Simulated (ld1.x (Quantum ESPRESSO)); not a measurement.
**Pseudopotential generation for U (Z = 92): TM, PBE, fully relativistic.**

```json
{"Element": "U (Z = 92)", "Generator": "ld1.x (Quantum ESPRESSO) 7.5", "Type": "norm-conserving Troullier–Martins (Kleinman–Bylander form)", "Functional": "PBE", "Relativity": "fully relativistic", "Frozen core": "[Xe] 4f14 5d10", "Valence charge": "14", "Reference configuration": "5f3 6s2 6p6 6d1 7s2 7p0", "Partial waves": "6p (bound): rc 1.95 bohr; 6d (bound): rc 3.05 bohr; 5f (bound): rc 1.80 bohr; 6s (bound): rc 1.85 bohr", "Local potential": "the s channel", "Core correction": "none"}
```

Open shells are filled in proportion to 2j + 1 (rel_dist='average').

Occupied shells without a wave of their own: 7s. They enter only through the test configuration that unscreens the potential.

All-electron outer shells of the reference configuration (PBE, scalar-relativistic, ld1.x):

| shell | level (eV) | outermost node (bohr) | outermost maximum (bohr) |
| --- | --- | --- | --- |
| 5p | -207.22 | 0.41 | 0.71 |
| 5d | -98.98 | 0.43 | 0.80 |
| 6s | -47.86 | 0.78 | 1.35 |
| 6p | -23.24 | 0.89 | 1.61 |
| 7s | -4.23 | 1.75 | 3.50 |
| 5f | -3.34 | 0.44 | 1.05 |
| 6d | -2.33 | 1.07 | 2.41 |
| 7p | -1.15 | 2.22 | 4.97 |

Task: Does this generation succeed?

Result: No. ld1.x (Quantum ESPRESSO) 7.5 stopped with "run_pseudo: Errors in PS-KS equation": the pseudo-atom solver did not find the valence states with the expected number of nodes, which is the usual sign of a ghost state. Before that it printed "Warning: n=3, l=2 expected 0 nodes, found 1".

The calculation behind this lasted 1.3 s of wall time on one thread (processor not recorded).
